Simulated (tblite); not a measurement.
C₈H₁₄Si.
Atom-mapped SMILES: `[CH3:1][C:2]#[C:3]/[CH:4]=[C:5](\[SiH3:6])[CH:7]([CH3:8])[CH3:9]` (hydrogens: H10, H11, H12 on C1; H13 on C4; H14, H15, H16 on Si6; H17 on C7; H18, H19, H20 on C8; H21, H22, H23 on C9)

Computed with GFN2-xTB (tblite), gas phase: L-BFGS steps from a force-field or distance-geometry start until the largest atomic force falls under 0.01 eV/Å.

Step 5: E = -704.8745 eV
```
atom  x, y, z in Å  |  force x, y, z in eV/Å
C1      4.4062   -0.2499   -0.2036    0.280   0.014   0.049
C2      2.9920   -0.3412   -0.4473   -0.755  -0.106  -0.238
C3      1.8056   -0.4367   -0.6645    0.617  -0.066  -0.031
C4      0.4092   -0.4714   -0.8365   -0.124   0.003  -0.016
C5     -0.4193    0.2362   -0.0589   -0.107  -0.056   0.019
Si6     0.3356    1.3140    1.2932   -0.106  -0.048  -0.070
C7     -1.9216    0.2490   -0.2275    0.011   0.280   0.085
C8     -2.5001   -0.5514   -1.3879   -0.288  -0.031  -0.160
C9     -2.5923   -0.2563    1.0484   -0.195   0.087   0.131
H10     4.7645    0.7739   -0.2818   -0.117   0.178  -0.069
H11     4.6573   -0.6028    0.7937   -0.091  -0.107   0.142
H12     4.9481   -0.8506   -0.9237    0.139  -0.175  -0.187
H13     0.0237   -1.0866   -1.6371    0.174  -0.149  -0.097
H14     1.7190    0.9109    1.4522    0.081   0.141   0.247
H15    -0.3629    1.1199    2.5650    0.042   0.161   0.086
H16     0.2261    2.6831    0.8071   -0.016   0.223   0.090
H17    -2.2217    1.3044   -0.3506    0.215  -0.110  -0.040
H18    -2.6327   -1.5873   -1.0837    0.042  -0.080  -0.128
H19    -3.4856   -0.1519   -1.6531    0.210  -0.126   0.047
H20    -1.8820   -0.5423   -2.2753    0.072   0.201  -0.168
H21    -3.5852    0.1804    1.1592    0.043  -0.120   0.000
H22    -2.0029   -0.0094    1.9185   -0.083   0.064   0.190
H23    -2.6857   -1.3340    1.0043   -0.044  -0.181   0.116
```

Step 6: E = -704.8976 eV
```
atom  x, y, z in Å  |  force x, y, z in eV/Å
C1      4.4069   -0.2499   -0.2060    0.147  -0.029   0.010
C2      2.9903   -0.3427   -0.4521   -0.185  -0.078  -0.136
C3      1.8107   -0.4445   -0.6761    0.086  -0.041  -0.020
C4      0.4110   -0.4750   -0.8359   -0.005  -0.055  -0.118
C5     -0.4137    0.2346   -0.0579   -0.192  -0.047   0.025
Si6     0.3334    1.3188    1.2950   -0.016  -0.022  -0.076
C7     -1.9170    0.2511   -0.2259   -0.148   0.115   0.068
C8     -2.5047   -0.5460   -1.3896   -0.146  -0.106  -0.161
C9     -2.5946   -0.2524    1.0513   -0.157  -0.029   0.155
H10     4.7551    0.7768   -0.2848   -0.068   0.155  -0.056
H11     4.6522   -0.6080    0.7899   -0.075  -0.070   0.179
H12     4.9503   -0.8548   -0.9213    0.142  -0.135  -0.210
H13     0.0385   -1.0932   -1.6422    0.084  -0.107  -0.044
H14     1.7207    0.9178    1.4652    0.016   0.154   0.207
H15    -0.3607    1.1273    2.5709    0.032   0.157   0.056
H16     0.2253    2.6941    0.8114   -0.015   0.127   0.107
H17    -2.2150    1.3026   -0.3564    0.195  -0.013  -0.004
H18    -2.6258   -1.5869   -1.0982   -0.001  -0.075  -0.046
H19    -3.4939   -0.1555   -1.6584    0.272  -0.095   0.095
H20    -1.8822   -0.5402   -2.2752    0.049   0.267  -0.171
H21    -3.5938    0.1712    1.1625    0.098  -0.048  -0.029
H22    -2.0084   -0.0127    1.9277   -0.106   0.116   0.128
H23    -2.6893   -1.3326    1.0164   -0.005  -0.137   0.042
```

Step 7: E = -704.9170 eV
```
atom  x, y, z in Å  |  force x, y, z in eV/Å
C1      4.4096   -0.2508   -0.2084    0.013  -0.069  -0.035
C2      2.9891   -0.3454   -0.4583    0.299  -0.055  -0.044
C3      1.8141   -0.4522   -0.6869   -0.297  -0.007   0.003
C4      0.4120   -0.4789   -0.8375    0.015  -0.028  -0.098
C5     -0.4123    0.2321   -0.0569   -0.127  -0.111  -0.047
Si6     0.3312    1.3226    1.2950    0.050   0.020  -0.056
C7     -1.9163    0.2531   -0.2236   -0.222  -0.108   0.038
C8     -2.5090   -0.5433   -1.3934    0.088  -0.135  -0.084
C9     -2.5985   -0.2505    1.0564   -0.056  -0.120   0.114
H10     4.7456    0.7822   -0.2885   -0.036   0.037  -0.034
H11     4.6462   -0.6138    0.7900   -0.064  -0.006   0.107
H12     4.9547   -0.8607   -0.9231    0.099  -0.035  -0.139
H13     0.0527   -1.1010   -1.6474   -0.014  -0.078  -0.013
H14     1.7223    0.9269    1.4806   -0.046   0.159   0.159
H15    -0.3580    1.1368    2.5769    0.028   0.149   0.011
H16     0.2243    2.7060    0.8173   -0.013   0.020   0.118
H17    -2.2057    1.3019   -0.3615    0.130   0.080   0.026
H18    -2.6199   -1.5882   -1.1116   -0.019  -0.061  -0.001
H19    -3.4970   -0.1600   -1.6615    0.196  -0.038   0.092
H20    -1.8819   -0.5330   -2.2783    0.008   0.293  -0.127
H21    -3.6002    0.1629    1.1650    0.068   0.023  -0.036
H22    -2.0154   -0.0133    1.9381   -0.129   0.140   0.056
H23    -2.6924   -1.3335    1.0275    0.028  -0.071  -0.008
```

Step 8: E = -704.9329 eV
```
atom  x, y, z in Å  |  force x, y, z in eV/Å
C1      4.4134   -0.2530   -0.2110   -0.093  -0.082  -0.064
C2      2.9896   -0.3491   -0.4651    0.458  -0.056  -0.009
C3      1.8154   -0.4582   -0.6947   -0.381   0.042   0.053
C4      0.4114   -0.4819   -0.8404    0.032  -0.023  -0.073
C5     -0.4142    0.2277   -0.0570   -0.038  -0.130  -0.063
Si6     0.3296    1.3254    1.2935    0.066   0.040  -0.034
C7     -1.9197    0.2522   -0.2211   -0.163  -0.221   0.011
C8     -2.5098   -0.5437   -1.3977    0.232  -0.109   0.002
C9     -2.6024   -0.2514    1.0625    0.022  -0.144   0.037
H10     4.7372    0.7874   -0.2922   -0.013  -0.106  -0.011
H11     4.6401   -0.6186    0.7926   -0.048   0.055  -0.015
H12     4.9604   -0.8663   -0.9276    0.049   0.067  -0.032
H13     0.0638   -1.1092   -1.6521   -0.087  -0.048   0.012
H14     1.7232    0.9374    1.4964   -0.082   0.152   0.110
H15    -0.3552    1.1477    2.5819    0.024   0.137  -0.037
H16     0.2233    2.7163    0.8245   -0.012  -0.063   0.115
H17    -2.1955    1.3031   -0.3649    0.056   0.081   0.054
H18    -2.6158   -1.5910   -1.1223   -0.004  -0.049   0.002
H19    -3.4958   -0.1642   -1.6621    0.080   0.008   0.065
H20    -1.8813   -0.5208   -2.2837   -0.021   0.273  -0.061
H21    -3.6044    0.1569    1.1663    0.008   0.061  -0.030
H22    -2.0236   -0.0105    1.9479   -0.135   0.136  -0.008
H23    -2.6944   -1.3363    1.0362    0.050  -0.019  -0.024
```

Question: Estimate the geometry and energy of step 9. (The exact step hangs on the optimiser's Hessian estimate; all steps are aligned on step 8, rigid shifts and turns removed.)

Answer: E = -704.9470 eV, largest force 0.336 eV/Å
```
atom  x, y, z in Å  |  force x, y, z in eV/Å
C1      4.4166   -0.2566   -0.2141   -0.146  -0.072  -0.073
C2      2.9918   -0.3542   -0.4727    0.327  -0.075  -0.025
C3      1.8153   -0.4621   -0.6990   -0.244   0.090   0.109
C4      0.4104   -0.4849   -0.8444    0.033  -0.021  -0.025
C5     -0.4177    0.2213   -0.0580    0.066  -0.113  -0.036
Si6     0.3287    1.3277    1.2909    0.035   0.026  -0.017
C7     -1.9252    0.2483   -0.2185   -0.007  -0.208  -0.007
C8     -2.5068   -0.5465   -1.4017    0.233  -0.034   0.062
C9     -2.6061   -0.2548    1.0685    0.049  -0.097  -0.047
H10     4.7297    0.7901   -0.2958    0.010  -0.213   0.007
H11     4.6336   -0.6217    0.7951   -0.025   0.093  -0.127
H12     4.9668   -0.8701   -0.9330    0.011   0.138   0.066
H13     0.0714   -1.1177   -1.6562   -0.132  -0.024   0.028
H14     1.7229    0.9500    1.5127   -0.084   0.133   0.065
H15    -0.3522    1.1604    2.5854    0.014   0.119  -0.077
H16     0.2221    2.7244    0.8333   -0.014  -0.108   0.091
H17    -2.1849    1.3050   -0.3665   -0.014  -0.005   0.081
H18    -2.6125   -1.5950   -1.1312    0.041  -0.041  -0.025
H19    -3.4919   -0.1680   -1.6608   -0.016   0.026   0.040
H20    -1.8808   -0.5037   -2.2904   -0.028   0.214   0.011
H21    -3.6074    0.1530    1.1667   -0.046   0.060  -0.026
H22    -2.0334   -0.0047    1.9568   -0.119   0.108  -0.059
H23    -2.6951   -1.3404    1.0432    0.058   0.005  -0.015
```

The energy changes by -0.0140 eV. The first-order estimate −F·Δx gives -0.0198 eV and the mean of the old and new forces, exact on a quadratic surface, -0.0141 eV. The step makes an angle of 64° with the force vector and moves no atom by more than 0.021 Å.

What follows is the cost of the whole relaxation. The run took 2.5 s on an Arm Neoverse N1 with one thread, shared host with 64 logical CPUs at a one-minute load of 58.
